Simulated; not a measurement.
Reactions of H$_{7}$NSSi$_{2}$ (`N[SiH]([SiH3])S`).

Computed with an electronic-structure code on PBE0-D4/def2-TZVP structures; ΔE is electronic, products minus reactants. CCSD(T)/CBS adds triple-zeta CCSD(T) − MP2 to the extrapolated MP2 energy (def2 sets, frozen cores). This one scheme is used for every species. DFT in def2-TZVPP. Elements past krypton have def2 core potentials. For Ge, Se, Te outer-core shells are correlated without core-valence functions, which leaves a few kJ/mol of doubt a bond. Scalar relativity is left out up to krypton. Each species was taken in one conformer, which may not be the lowest.

```
                                                                       reaction  HF/CBS(def2) (kcal/mol)  ωB97M-V (kcal/mol)  CCSD(T)/CBS(def2) (kcal/mol)
                              `N[SiH]([SiH3])S` + H₂O → `O[SiH]([SiH3])S` + NH₃                    -11.5               -10.2                          -9.6
`N[SiH]([SiH3])S` + `[OH][GeH]([F])[F]` → `[F][GeH]([F])[O][SiH3]` + `N[SiH2]S`                    -31.7               -23.9                         -23.6
             `N[SiH]([SiH3])S` + `O[SiH](O)S` → `O[SiH](O)S[SiH3]` + `N[SiH2]S`                    -17.8               -16.4                         -15.8
                   `N[SiH]([SiH3])S` + `OC[TeH]` → `[SiH3]OC[TeH]` + `N[SiH2]S`                    -25.9               -21.2                         -20.7
                           `N[SiH]([SiH3])S` + CH₃OH → `CO[SiH](N)[SiH3]` + H₂S                    -11.8               -10.2                          -9.5
   `N[SiH]([SiH3])S` + `F[SiH2]N[SiH3]` → `F[SiH2]N([SiH3])[SiH3]` + `N[SiH2]S`                    -15.9               -13.7                         -13.2
                         `N[SiH]([SiH3])S` + H₂Se → `N[SiH]([SiH3])[SeH]` + H₂S                     -0.5                -0.5                          -1.1
                            `N[SiH]([SiH3])S` + `BO` → `BO[SiH](N)[SiH3]` + H₂S                    -11.9                -8.6                          -8.4
                         `N[SiH]([SiH3])S` + `C#CO` → `C#CO[SiH3]` + `N[SiH2]S`                    -28.7               -22.1                         -21.8
                                 `N[SiH]([SiH3])S` + HCl → `N[SiH](S)Cl` + SiH₄                    -31.7               -29.2                         -27.6
```

Largest T1 diagnostic: 0.014, for `BO`.

Wall-clock times of runs on species here (2 to 14 atoms): PBE0-D4/def2-TZVPP single point (25 runs), 0.2 to 4.5 s each on 2 to 4 threads, plus one NVIDIA H100 GPU for one of the runs; wB97M-V/def2-TZVPP single point (25 runs), 0.55 to 66 s each on 2 to 4 threads, plus one NVIDIA H100 GPU for one of the runs; CCSD(T)/def2-TZVPP single point (24 runs), 0.25 s to 13 min each on 2 to 4 threads, plus one NVIDIA H100 GPU for 3 of the runs; PBE0-D4/def2-TZVP vibrational analysis (21 runs), 0.8 s to 3.9 min each on 2 to 4 threads, plus one NVIDIA H100 GPU for one of the runs. They ran on various AMD EPYC, Arm Neoverse and Intel Xeon processors (where recorded). Some hosts and some GPUs were shared with other jobs. The program was a development build.
